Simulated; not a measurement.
The vanadium ion V6+, configuration [Ne] 3s2 3p5.

All-electron calculation, non-relativistic Kohn-Sham, PBE, spin-polarised, spherical densities, point nucleus; open shells are filled with parallel spins first. Program: a radial shooting solver on a logarithmic mesh with Libxc functionals.

Energy parts (eV):
part                      energy
total                 -25385.449
kinetic                25367.718
electron-nucleus      -58341.228
Hartree                 8722.196
exchange-correlation   -1134.134

Orbitals (lengths in bohr, moments of r in powers of bohr; <r^-3> diverges for s and p1/2; r(90%) holds 90 % of the orbital's charge):
| orbital | occ. | eigenvalue (eV) | r(90%) | <r^-3> | <r> |
|---|---|---|---|---|---|
| 1s up | 1 | -5436.382 | 0.120 | - | 0.06705 |
| 1s down | 1 | -5435.918 | 0.119 | - | 0.06705 |
| 2s up | 1 | -706.2407 | 0.481 | - | 0.3105 |
| 2s down | 1 | -705.8758 | 0.481 | - | 0.3104 |
| 2p up | 3 | -613.2959 | 0.450 | 302.7 | 0.2746 |
| 2p down | 3 | -612.7501 | 0.450 | 302.5 | 0.2746 |
| 3s up | 1 | -167.6351 | 1.31 | - | 0.8931 |
| 3s down | 1 | -165.7371 | 1.32 | - | 0.8950 |
| 3p up | 3 | -141.0834 | 1.38 | 44.07 | 0.9171 |
| 3p down | 2 | -139.2403 | 1.38 | 43.88 | 0.9200 |
| 3d up | 0 | -99.2264 | 1.49 | 4.759 | 0.9424 |
| 3d down | 0 | -97.6130 | 1.50 | 4.756 | 0.9464 |
| 4s up | 0 | -65.1349 | 2.84 | - | 1.999 |
| 4s down | 0 | -64.5888 | 2.85 | - | 2.008 |
| 4p up | 0 | -56.8188 | 3.04 | 10.84 | 2.126 |
| 4p down | 0 | -56.3220 | 3.06 | 10.77 | 2.138 |

The highest occupied level is 3p down at -139.24 eV. Summed over all electrons, <r^2> = 7.502 bohr^2, which gives a Langevin (diamagnetic) susceptibility term of -5.94 x 10^-6 cm^3/mol. Virial ratio -V/T = 2.00070. The electron density at the nucleus is 8197 e/bohr^3. The spin density at the nucleus is -0.0704 e/bohr^3 (1s -0.3963, 2s 0.1089, 3s 0.2171), a Fermi contact field of -3.69 T. Spin moment in Bohr magnetons: 1. The density falls to 0.001 e/bohr^3 at r = 2.25 bohr.

Timing: the run behind this needed 0.13 s of wall time on one thread (processor not recorded).
